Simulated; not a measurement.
Consider the ligand exchange at the Si–C bond: `O[SiH](O)C[SiH](O)Cl` + CH₃SH → `CS[SiH](O)O` + `C[SiH](O)Cl`.

Computed with an electronic-structure code on PBE0-D4/def2-TZVP structures; ΔE is electronic, products minus reactants. CCSD(T)/CBS is the MP2 limit (def2-TZVPP, def2-QZVPP) plus CCSD(T) − MP2 in def2-TZVPP, frozen cores. This one scheme is used for every species. Functionals use def2-TZVPP. B3LYP here is the variant with VWN-RPA as its local correlation; programs differ in this. Each species was taken in one conformer, which may not be the lowest.

| level | ΔE (kcal/mol) | difference from CCSD(T)/CBS |
| --- | --- | --- |
| r2SCAN-D4 | -7.8 | -0.6 |
| PBE0-D4 | -7.3 | -0.1 |
| ωB97X-V | -6.8 | 0.4 |
| ωB97M-V | -6.3 | 0.9 |
| B2PLYP | -8.2 | -1.0 |
| B3LYP | -9.0 | -1.8 |
| HF/def2-TZVPP | -10.3 | -3.1 |
| CCSD(T)/def2-TZVPP | -6.3 | 0.9 |
| MP2/def2-QZVPP | -7.7 | -0.5 |
| HF/CBS(def2) | -10.4 | -3.2 |
| CCSD(T)/CBS | -7.2 | 0 |

Largest T1 diagnostic among the species: 0.011.

In def2-TZVPP, CCSD(T) changes the Hartree–Fock value by +3.9 kcal/mol (the triples alone add +0.4 kcal/mol) and MP2 changes it by +3.2 kcal/mol. The D4 term adds +2.2 kcal/mol with B3LYP and +1.3 kcal/mol with PBE0; it sums over pairs of atoms, weighted by their polarisabilities, and B3LYP, whose exchange is more repulsive, gets the larger term.

CCSD(T)/CBS has its own doubt, a few kJ/mol and more with outer-core shells, so smaller differences from it don't rank the levels.

Wall times of runs on species here (6 to 14 atoms): PBE0-D4/def2-TZVPP single point (4 runs), 0.35 to 9.5 s each on 2 to 4 threads, plus one NVIDIA H100 GPU for one of the runs; PBE0-D4/def2-TZVP vibrational analysis (2 runs), 7.5 s to 2.5 min each on 2 to 4 threads. They ran on various AMD EPYC, Arm Neoverse and Intel Xeon processors (where recorded). Some hosts and some GPUs were shared, so the times are rough. The program was a development build.
